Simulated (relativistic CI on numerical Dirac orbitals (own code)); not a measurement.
What each ingredient does to the levels of At XII

Base calculation: Dirac-Coulomb-Breit CI, orbitals from a KLI potential per configuration, QED by a radiative potential, unscaled Slater integrals.

CI space (outside the closed core [Kr] 4d10 4f14): 5s2.5p6.5d6, 5s2.5p6.5d5.6s, 5s2.5p6.5d5.5f, 5s2.5p5.5d7, 5s2.5p6.5d5.6p, 5s2.5p6.5d5.5g, 5s2.5p6.5d4.6s.6p, 5s.5p6.5d7, 5s2.5p6.5d4.5f.6s, 5s2.5p5.5d6.5f, 5s2.5p6.5d5.7s, 5s2.5p6.5d5.7p, 5s2.5p5.5d6.5g, 5s2.5p5.5d6.6s, 5s2.5p6.5d5.8s, 5s2.5p6.5d4.6s2, 5s2.5p6.5d3.5f.6s2, 5s2.5p6.5d3.6s2.6p, 5s2.5p6.5d3.5g.6s2, 5p6.5d8, 5p5.5d9, 5s.5p6.5d5.6s2, 5s.5p6.5d4.5f.6s2, 5s.5p6.5d4.6s2.6p, 5s.5p6.5d4.5g.6s2. Double excitations out of closed p, d and f shells are left out; levels of such configurations are missing from the list, as are those of other unlisted configurations, and high levels can miss mixing partners. These lack a partner that the ground configuration has and come out too high: 5s2.5p5.5d6.5f, 5s2.5p5.5d6.5g, 5s2.5p5.5d6.6s.

Variants: (1) valence Slater integrals scaled by 0.9; (2) Breit term removed; (3) only the first configuration. Shifts of the energy above 5s2.5p6.5d6 5D_4, in cm⁻¹, for the lowest level and the first level of each name with at least 55 % of one term (blank where a level changes its place among those of its configuration and J or its character, or is not in the variant):

```tsv
Level	Base	Δ(1)	Δ(2)	Δ(3)
5s2.5p6.5d6 5D_4	0	0	0	0
5s2.5p6.5d6 5D_3	26122	+840	+679	-166
5s2.5p6.5d6 5D_1	33087	+225	+675	-716
5s2.5p6.5d6 3H_6	44735	-1341	+702	+1676
5s2.5p6.5d6 3D_1	70556	-3145	+725	+396
5s2.5p6.5d6 3P_0	73855	-4807	+453	
5s2.5p6.5d6 1I_6	87542	-2062	+1440	+1527
5s2.5p6.5d6 3P_1	98844	-3482	+1242	+749
5s2.5p6.5d6 1G_4	101374	-3654	+1329	+975
5s2.5p6.5d5.6s 7S_3	387286	-170	-345	
5s2.5p6.5d5.6s 5G_6	439558	-3540	+123	
5s2.5p6.5d5.6s 5G_5	441810	-3596	+117	
5s2.5p6.5d5.6s 5D_0	456784	-4315	+223
```

At this charge energies of transitions that change n are usually good to better than 1 %, and those within a shell (Δn = 0) to a few per cent. Terms inside the open d or f shell come out 10 to 20 % too wide with unscaled integrals. Levels and lines within the n = 5 or 6 shells can be off by up to 10 % or somewhat more, and those that change n by about 2 %, since core polarisation is missing.

Ionisation energy from the two ground configurations alone: base 212.706 eV; valence Slater integrals scaled by 0.9 212.866 eV; Breit term removed 212.755 eV. The NIST ASD value (theoretical) is 212 eV.

LS names give the leading component of a level, which can be under half, so a name can repeat, a term be missing and a line seem to break the LS rules.

Time and hardware: 4 timed runs behind this took 0.11 to 16 s of wall time each, on one thread of Arm Neoverse V1. The hosts were shared, so the times are rough.
